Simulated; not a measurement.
Isolated molecules relaxed with PBE0-D4/def2-TZVP; ΔE leaves out vibrations. CBS: MP2 limit from def2 TZ/QZ plus the TZ coupled-cluster correction, frozen cores. DFT in def2-TZVPP. Elements past krypton have def2 core potentials. For Se, Sn outer-core shells are correlated without core-valence functions, which leaves a few kJ/mol of doubt a bond. Scalar relativity is left out up to krypton. Each species was taken in one conformer, which may not be the lowest.

Consider the ligand exchange at the Sn–O bond: `C[O][SnH]([CH3])[O]CC(F)(F)F` + H₂Se → `C[O][SnH]([CH3])[SeH]` + `OCC(F)(F)F`.

Is it downhill or uphill in electronic energy at CCSD(T)/CBS, and by how much? (Estimate.)

The program gave: Downhill: ΔE = -49.9 kJ/mol.

What do these levels give: r2SCAN-D4, PBE, MP2/def2-TZVPP, MP2/def2-QZVPP, SCS-MP2/def2-QZVPP, MP2/CBS(def2)? (An estimate is asked.)

The calculation gave: r2SCAN-D4 -50.6, PBE -59.7, MP2/def2-TZVPP -50.5, MP2/def2-QZVPP -53.2, SCS-MP2/def2-QZVPP -49.2, MP2/CBS(def2) -56.0 kJ/mol.

Largest T1 diagnostic among the species: 0.013.

In def2-TZVPP, CCSD(T) changes the Hartree–Fock value by +11.4 kJ/mol (the triples alone add +1.5 kJ/mol) and MP2 changes it by +5.2 kJ/mol. The D4 term adds +6.3 kJ/mol with B3LYP and +4.1 kJ/mol with PBE0; it sums over pairs of atoms, weighted by their polarisabilities, and B3LYP, whose exchange is more repulsive, gets the larger term.

B3LYP here is the variant with VWN-RPA as its local correlation; programs differ in this.

Wall times of runs on species here (3 to 19 atoms): PBE0-D4/def2-TZVPP single point (4 runs), 0.56 to 5 s each on 2 to 6 threads, plus one NVIDIA H100 GPU for 2 of the runs; PBE0-D4/def2-TZVP relaxation (4 runs), 3.7 to 80 s each on 2 to 6 threads, plus one NVIDIA H100 GPU for 2 of the runs. They ran on AMD EPYC 7R13 or AMD EPYC 9R45 (where recorded). Some hosts and some GPUs were shared, so the times are rough. The program was a development build.
